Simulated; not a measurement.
Start from `CB(F)[SiH3]` and change one atom or group to get `CCB(C)[SiH3]`.

PBE0-D4/def2-TZVP geometries, multiplicity 1. Each molecule was computed in one conformer, which needn't be the lowest.

```json
{"property": "HOMO energy (PBE/def2-TZVPP) / eV", "`CB(F)[SiH3]`": "-6.65"}
{"property": "LUMO energy (B3LYP/def2-TZVPP) / eV", "`CB(F)[SiH3]`": "-1.42"}
{"property": "LUMO energy (ωB97M-V/def2-TZVPP) / eV", "`CB(F)[SiH3]`": "0.79"}
{"property": "size of the dipole moment (B3LYP/def2-TZVPP) / D", "`CB(F)[SiH3]`": "1.33"}
{"property": "HOMO energy (PBE0/def2-TZVPP) / eV", "`CB(F)[SiH3]`": "-7.95"}
{"property": "size of the dipole moment (PBE/def2-TZVPP) / D", "`CB(F)[SiH3]`": "1.31"}
```

(1) Give the same properties after the change, and the shifts. (Best estimate.)

Results:

(1) Computed: 
```
                                        property  `CCB(C)[SiH3]`  shift
               HOMO energy (PBE/def2-TZVPP) / eV           -6.32   0.33
             LUMO energy (B3LYP/def2-TZVPP) / eV           -1.53  -0.11
           LUMO energy (ωB97M-V/def2-TZVPP) / eV            0.59  -0.20
size of the dipole moment (B3LYP/def2-TZVPP) / D            1.41   0.08
              HOMO energy (PBE0/def2-TZVPP) / eV           -7.51   0.44
  size of the dipole moment (PBE/def2-TZVPP) / D            1.46   0.15
```

With PBE0 the HOMO rises by 0.44 eV and the LUMO falls by 0.13 eV, so the gap narrows by about 0.57 eV. PBE moves the HOMO by 0.33 eV and ωB97M-V by 0.46 eV. Dipoles are sizes alone; their direction can turn.

B3LYP here is the variant with VWN-RPA as its local correlation; programs differ in this.

Positive LUMOs are unbound, so they and the gaps depend on the basis.

Wall-clock times of runs on species here (10 to 16 atoms): PBE0-D4/def2-TZVPP single point (2 runs), 3.4 to 4.4 s each on 2 to 4 threads; B97M-V/def2-TZVPP single point, 12 s on 2 threads; wB97M-V/def2-TZVPP single point (2 runs), 16 s each on 2 to 4 threads; PBE0-D4/def2-TZVP relaxation (2 runs), 29 s to 2.1 min each on 2 to 4 threads; PBE0-D4/def2-TZVP vibrational analysis, 2.4 min on 2 threads. The processor was Intel Xeon Platinum 8259CL (where recorded). Some hosts were shared, and the program was a development build.
